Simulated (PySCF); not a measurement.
Compound: C5H9NO.
Numbering: `[CH3:1][C:2](=[O:3])[N:4]=[C:5]([CH3:6])[CH3:7]` (hydrogens: H8, H9, H10 on C1; H11, H12, H13 on C6; H14, H15, H16 on C7)

All values: CAM-B3LYP/def2-SVPD (PySCF, non-relativistic), on one gas-phase PBE0-D3(BJ)/def2-SVP geometry that isn't relaxed in the solvent. The solvent is an IEF-PCM continuum (cavity from Bondi-type radii × 1.2). Specific hydrogen bonds and non-electrostatic terms are outside this model.

Gas phase at CAM-B3LYP/def2-SVPD: HOMO -8.60 eV, LUMO 0.36 eV, dipole 3.80 D.

What does the continuum do to the energy, the frontier levels and the dipole at CAM-B3LYP/def2-SVPD in chloroform?

```
   solvent      ε  E(solvent) − E(gas) (kcal/mol)  polarisation term (kcal/mol)  distortion of the solute (kcal/mol)  HOMO (eV)  LUMO (eV)  dipole (D)
chloroform  4.711                           -5.76                         -6.66                                 0.90      -8.76       0.39        4.73
```

The first energy column is the sum of the next two and covers electrostatics alone.

Which radius a makes the point-dipole formula ΔE = −[(ε − 1)/(2ε + 1)]·μ²/a³ give the value in chloroform, with the gas-phase dipole?

μ = 1.494 au and |ΔE| = 0.00918 Eh give a = 2.34 Å; the farthest nucleus lies 3.44 Å from the centroid of the nuclei, so such a sphere wouldn't even hold the nuclei. The formula assumes a rigid point dipole at the centre of a sphere.

How does the static polarisability (CAM-B3LYP/def2-SVPD, frozen core, with the continuum's full static response) change?

```tsv
medium	isotropic (au)	principal values (au)	⟨r²⟩ of the electrons (bohr²)
gas	73.1	59.8, 68.0, 91.4	885.7
chloroform	89.0	73.2, 84.1, 109.8	884.9
```

The isotropic value in chloroform is 1.22 times the gas-phase one; no cavity-field correction is applied. ⟨r²⟩ is taken about the centre of nuclear charge.

Conformer computed: `[CH3:1][C:2](=[O:3])[N:4]=[C:5]([CH3:6])[CH3:7]`: C1–C2–N4–C5 117°.

Timing: of two timed runs behind this (TDDFT CAM-B3LYP/def2-SVPD; inputs of 16 atoms), the shorter needed 25 s of wall time and the longer 31 s, on one thread of Intel Xeon 6975P-C. The hosts were shared with other jobs.
